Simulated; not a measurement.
Someone proposes this structure and relaxes it. ClH6Si3 (charge +1), drawn as [SiH3][SiH+][SiH2]Cl.

```xyz
10

Si     0.0347     1.0006    -0.0064
Si    -1.9037    -0.0926     0.1648
Cl    -2.1569    -1.3148    -1.5157
Si     1.9081    -0.2012     0.1644
H      0.0646     2.0538    -1.0319
H     -3.0087     0.8743     0.2434
H     -1.8874    -0.9248     1.3770
H      2.7978     0.1171    -0.9622
H      1.5695    -1.6318     0.1352
H      2.5820     0.1193     1.4314
```
Charge +1, spin multiplicity 1.

**Question.** Does this structure survive relaxation with PBE0-D3(BJ)/def2-TZVP, restricted, and what comes out?

**Answer.** After 21 energy evaluations the energy has fallen by 28.2 kcal/mol and it rearranges, SMILES [SiH3][Si@@H]1[SiH2][Cl+]1. Against the intended bonding: Newly counted as bonds: Si1–Cl3 (3.53 → 2.27 Å). The end point (C1): minimum.

Final geometry:
Bonds (Å): Si1–Si2 2.275, Si1–Cl3 2.268, Si1–Si4 2.353, Si1–H5 1.480, Si2–Cl3 2.209, Si2–H6 1.473, Si2–H7 1.473, Si4–H8 1.479, Si4–H9 1.479, Si4–H10 1.480; angles (°): Si2–Si1–Cl3 58.2, Si2–Si1–Si4 124.1, Si2–Si1–H5 112.4, Cl3–Si1–Si4 109.1, Cl3–Si1–H5 102.4, Si4–Si1–H5 123.4, Si1–Si2–Cl3 60.8, Si1–Si2–H6 121.4, Si1–Si2–H7 120.7, Cl3–Si2–H6 106.8, Cl3–Si2–H7 106.5, H6–Si2–H7 117.8, Si1–Cl3–Si2 61.1, Si1–Si4–H8 105.6, Si1–Si4–H9 104.7, Si1–Si4–H10 104.3, H8–Si4–H9 113.8, H8–Si4–H10 113.7, H9–Si4–H10 113.5.

Another start of this set ends 11.0 kcal/mol lower at this level ([SiH2]1[SiH2][Cl+][SiH2]1; C2v). Bonds are judged by distance (1.2 times the sum of covalent radii, 1.32 for bridging hydrogen, 1.5 where pieces are held stiffly; atoms across a flat four-ring of two O, N, S or halogen bridges, and doubly bridged s-block atoms, are not joined).
